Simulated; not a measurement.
Reactions of CH₃Cl₃Sn (`[CH3][Sn]([Cl])([Cl])[Cl]`).

Isolated molecules relaxed with PBE0-D4/def2-TZVP; ΔE leaves out vibrations. CBS: MP2 limit from def2 TZ/QZ plus the TZ coupled-cluster correction, frozen cores. This one scheme is used for every species, atoms too. DFT in def2-TZVPP. Open shells (•) are unrestricted, without spin–orbit coupling. Spin–orbit coupling would lower the free atoms: a little for C, Cl; strongly for Sn. def2 core potentials past Kr. Bonds to I, In, Sn are less sure, by a few kJ/mol each and by 10 to 20 or more in all where they break to atoms, as the def2 sets lack core-valence functions. One conformer a species, not always the lowest.

| reaction | CCSD/CBS(def2) (kJ/mol) | PBE0-D4 (kJ/mol) | ωB97X-V (kJ/mol) |
| --- | --- | --- | --- |
| `[CH3][Sn]([Cl])([Cl])[Cl]` + `CC(C)(C)[NH][InH2]` → `CC(C)(C)[NH][Sn]([Cl])([Cl])[Cl]` + `[CH3][InH2]` | 39 | 34 | 33 |
| `[CH3][Sn]([Cl])([Cl])[Cl]` + HI → `[Cl][Sn]([Cl])([Cl])[I]` + CH₄ | -105 | -106 | -100 |
| `[CH3][Sn]([Cl])([Cl])[Cl]` + H₂O → `[CH3][Sn]([OH])([Cl])[Cl]` + HCl | 63 | 65 | 58 |
| `[CH3][Sn]([Cl])([Cl])[Cl]` + NH₃ → `[NH2][Sn]([Cl])([Cl])[Cl]` + CH₄ | -1 | -1 | -5 |
| `[CH3][Sn]([Cl])([Cl])[Cl]` → C• + 3 Cl• + 3 H• + Sn• | 2526 | 2557 | 2569 |
| `[CH3][Sn]([Cl])([Cl])[Cl]` → `[CH3]`• + `[Cl][Sn]([Cl])[Cl]`• | 306 | 288 | 308 |
| `[CH3][Sn]([Cl])([Cl])[Cl]` + `CO[SiH](C)O[Si](O)(O)O` → `O[Si](O)(O)[O][Sn]([Cl])([Cl])[Cl]` + `CO[SiH](C)C` | 100 | 97 | 95 |
| `[CH3][Sn]([Cl])([Cl])[Cl]` + H₂ → `[Cl][SnH]([Cl])[Cl]` + CH₄ | -20 | -23 | -24 |
| `[CH3][Sn]([Cl])([Cl])[Cl]` + `BI` → `[Cl][Sn]([Cl])([Cl])[I]` + `BC` | -30 | -31 | -30 |
| `[CH3][Sn]([Cl])([Cl])[Cl]` + `FC1N[SiH2]1` → `CN1[SiH2]C1F` + `[Cl][SnH]([Cl])[Cl]` | 74 | 66 | 65 |

Question: Give the CCSD(T)/CBS values in the same order. (Estimate.)

Answer: the program gave: 39, -105, 62, -2, 2575, 314, 97, -15, -27, 76 kJ/mol.

Largest T1 diagnostic: 0.015, for `[Cl][Sn]([Cl])[Cl]`•.

Wall-clock times of runs on species here (2 to 19 atoms): PBE0-D4/def2-TZVPP single point (23 runs), 0.05 to 11 s each on 2 to 6 threads, plus one NVIDIA H100 GPU for 4 of the runs; PBE0-D4/def2-TZVP vibrational analysis (19 runs), 0.15 s to 8.9 min each on 2 to 5 threads, plus one NVIDIA H100 GPU for one of the runs. They ran on various AMD EPYC, Arm Neoverse and Intel Xeon processors (where recorded). Some hosts and some GPUs were shared with other jobs. The program was a development build.
